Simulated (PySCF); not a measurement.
C₂H₆Al (SMILES [CH3][Al][CH3]), doublet, at a GFN2-xTB geometry (such geometries of metal compounds can be far from the true shape) (the spin is typed, not shown lowest).

Input for PySCF:
```python
from pyscf import gto, scf, dft, solvent

mol = gto.M(
    atom='''
Al    0.32681103    0.17538728    0.42436993
C     1.17816663    0.09040025   -1.40360172
H     1.22899060   -0.93213525   -1.79640347
H     2.20650524    0.47286056   -1.39213459
H     0.63194794    0.68222746   -2.14779866
C    -1.57886108   -0.30563739    0.88327671
H    -1.82425636   -1.34230856    0.62366657
H    -2.30774237    0.32601711    0.36160559
H    -1.77982181   -0.19527326    1.95620546
''',
    basis='6-31g',
    spin=1,
    verbose=4,
)

mf = dft.UKS(mol)
mf.xc = 'm062x'
mf = mf.PCM()
mf.with_solvent.method = 'C-PCM'
mf.with_solvent.eps = 7.4257
mf.kernel()
```

### Question
What is the nuclear repulsion energy at this geometry?

### Answer
86.7406 Eh

### Question
What <S^2> does M062X/6-31G, C-PCM(tetrahydrofuran) give?

### Answer
0.752

### Question
What dipole moment does M062X/6-31G, C-PCM(tetrahydrofuran) give?

### Answer
0.44 D

The <S^2> and dipole moment belong to the state on which the SCF converged, which isn't shown to be the lowest. The nuclear repulsion depends only on the nuclei and their positions.
